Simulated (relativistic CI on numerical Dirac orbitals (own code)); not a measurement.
# What each ingredient does to the levels of Db82+

Base calculation: Dirac-Coulomb-Breit CI, orbitals from a KLI potential per configuration, a model potential for QED, unscaled Slater integrals.

Configuration list (outside the closed core [Ne]): 3s2 3p6 3d5, 3s2 3p5 3d6, 3s2 3p4 3d7, 3s 3p6 3d6, 3p6 3d7, 3s 3p5 3d7, 3s2 3p6 3d4 4s, 3s2 3p6 3d4 4p, 3s2 3p4 3d6 4s, 3s2 3p6 3d4 4d, 3s2 3p5 3d5 4s, 3s2 3p6 3d4 4f, 3s2 3p4 3d6 4p, 3s2 3p6 3d3 4s2, 3s2 3p5 3d5 4p, 3s 3p5 3d6 4s, 3s2 3p6 3d3 4s 4p, 3s 3p5 3d6 4p, 3s2 3p6 3d4 5s, 3s2 3p5 3d4 4s2, 3p6 3d6 4s, 3p6 3d5 4s2. Levels of other configurations are missing.

The lowest level and the first level of each name with at least 55 % of one term (blank where a level has no safe partner in the second run):

| Level | Base (eV) | Shift (eV) |
| --- | --- | --- |
| 3s2 3p6 3d5 2D_5/2 | 0.00 | 0.00 |
| 3s2 3p6 3d5 2D_3/2 | 423.20 | +0.69 |
| 3s2 3p6 3d5 4G_9/2 | 728.13 | -2.25 |
| 3s2 3p6 3d5 2I_13/2 | 729.38 | -3.01 |
| 3s2 3p6 3d5 4D_1/2 | 740.46 | -1.28 |
| 3s2 3p6 3d5 2G_7/2 | 752.03 | -1.44 |
| 3s2 3p6 3d5 4F_5/2 | 758.33 | -0.79 |
| 3s2 3p6 3d5 2P_3/2 | 807.61 | +0.11 |
| 3s2 3p5 3d6 4H°_13/2 | 1220.67 |  |
| 3s2 3p5 3d6 4I°_15/2 | 1231.12 |  |

At this charge energies of transitions that change n are usually good to better than 1 %, and those within a shell (Δn = 0) to a few per cent.

Task: One thing was changed in a second run, which moved the levels as shown. Which?
A. P86 correlation estimate
B. only the first configuration
C. one mean potential for all configurations
D. Breit term removed
E. QED terms removed

Result: B. Only the first configuration. With fewer configurations the levels that remain lose their mixing partners.

LS names give the leading component of a level, which can be under half, so a name can repeat, a term be missing and a line seem to break the LS rules.

Timing: of two timed runs behind this, the shorter took 0.05 s of wall time and the longer 18 s, on one thread (processor not recorded).
